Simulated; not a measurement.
All numbers were calculated with an electronic-structure code.

A structure relaxed at PBE0-D4/def2-TZVP, charge 0, multiplicity 1:

```
atom   x (Å)   y (Å)   z (Å)
  C1   0.110  -0.868  -1.766
  C2   0.054  -0.328  -0.691
 Si3  -0.088   0.432   0.943
  F4   1.310   0.345   1.678
  F5  -0.442   1.964   0.773
  H6   0.166  -1.341  -2.721
  H7  -1.110  -0.204   1.784
```

Give its formula and SMILES.

C2H2F2Si, `C#C[SiH](F)F`.

Point group (tolerance 0.08 Å, 0.16 Å for H)?

Cs.

Summarise the bond lengths by kind.

1 × C–C 1.205 Å; 1 × C–H 1.067 Å; 1 × C–Si 1.807 Å; 2 × F–Si 1.582 Å; 1 × H–Si 1.469 Å.

Wall-clock times of runs on this molecule (7 atoms): PBE0-D4/def2-TZVP relaxation, 23 s; PBE0-D4/def2-TZVP vibrational analysis, 67 s. They ran on 2 threads (processor not recorded). The program was a development build.
